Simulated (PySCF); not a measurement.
Members of one family of related compounds. The calculation used TDDFT wB97X-D/def2-SVPD, vertical, gas phase, core orbitals frozen in the response in PySCF. Geometries: PBE0-D3(BJ)/def2-SVP; one conformer of each isolated species. Triplets are in the Tamm–Dancoff approximation. 'Strongest' means the level of largest summed f among the lowest 10 singlets; it needn't be the same kind of state in each. Relativistic effects are left out although some hold elements past zinc.

Question: Rank by computed HOMO–LUMO gap, highest first.
A. `CC(=S)C[AsH2]`
B. `COB(C[AsH2])OC`
C. `C/N=C\C[AsH2]`
D. `[AsH2]Cc1ccncc1`
E. `[SiH3]CC[AsH2]`
F. `COC(=O)C[AsH2]`

Answer: F (11.02 eV), E (10.65 eV), B (10.38 eV), C (10.03 eV), D (9.65 eV), A (7.78 eV).

| SMILES | gap (eV) | HOMO (eV) | strongest (eV) | f (strongest) | f (S1) | S1 (eV) | S1 mainly |
| --- | --- | --- | --- | --- | --- | --- | --- |
| COC(=O)C[AsH2] | 11.02 | -9.23 | 6.59 | 0.09 | 0.000 | 6.03 | H-1→L+1 (94%) |
| [SiH3]CC[AsH2] | 10.65 | -9.01 | 6.97 | 0.19 | 0.088 | 6.32 | H→L (83%) |
| COB(C[AsH2])OC | 10.38 | -8.75 | 6.82 | 0.15 | 0.076 | 6.33 | H→L (70%) |
| C/N=C\C[AsH2] | 10.03 | -8.72 | 6.49 | 0.26 | 0.004 | 4.89 | H→L (69%) |
| [AsH2]Cc1ccncc1 | 9.65 | -8.93 | 6.64 | 0.41 | 0.010 | 5.08 | H-1→L (83%) |
| CC(=S)C[AsH2] | 7.78 | -8.18 | 4.89 | 0.24 | 0.001 | 2.56 | H→L (97%) |

H and L stand for HOMO and LUMO.

- `COC(=O)C[AsH2]`: Löwdin shares by element: HOMO arsenic 66%, hydrogen 17% or more, carbon 12% or more; LUMO arsenic 31%, carbon 26% or more, hydrogen 9% or more (atoms not listed hold the other 34%).
- `[SiH3]CC[AsH2]`: Löwdin shares by element: HOMO arsenic 61%, carbon 16% or more, hydrogen 13% or more; LUMO arsenic 28%, carbon 21%, silicon 14% (atoms not listed hold the other 37%).
- `COB(C[AsH2])OC`: Löwdin shares by element: HOMO arsenic 65%, hydrogen 16% or more, carbon 13% or more; LUMO boron 41%, arsenic 14%, carbon 12% or more (atoms not listed hold the other 33%).
- `C/N=C\C[AsH2]`: Löwdin shares by element: HOMO nitrogen 41%, arsenic 19%, carbon 19% or more (atoms not listed hold the other 21%); LUMO carbon 33% or more, arsenic 27%, nitrogen 22% (atoms not listed hold the other 17%).
- `[AsH2]Cc1ccncc1`: Löwdin shares by element: HOMO arsenic 42%, carbon 20% or more, nitrogen 10% (atoms not listed hold the other 28%); LUMO carbon 30% or more, nitrogen 17%, arsenic 13% (atoms not listed hold the other 40%).
- `CC(=S)C[AsH2]`: S1 has the pattern of n→π* at C=S.


Cost: 6 timed runs behind this (TDDFT wB97X-D/def2-SVPD; inputs of 12 to 17 atoms) took 62 s to 10 min of wall time each (median 1.8 min), on one thread of various Arm Neoverse processors. The hosts were shared with other jobs.
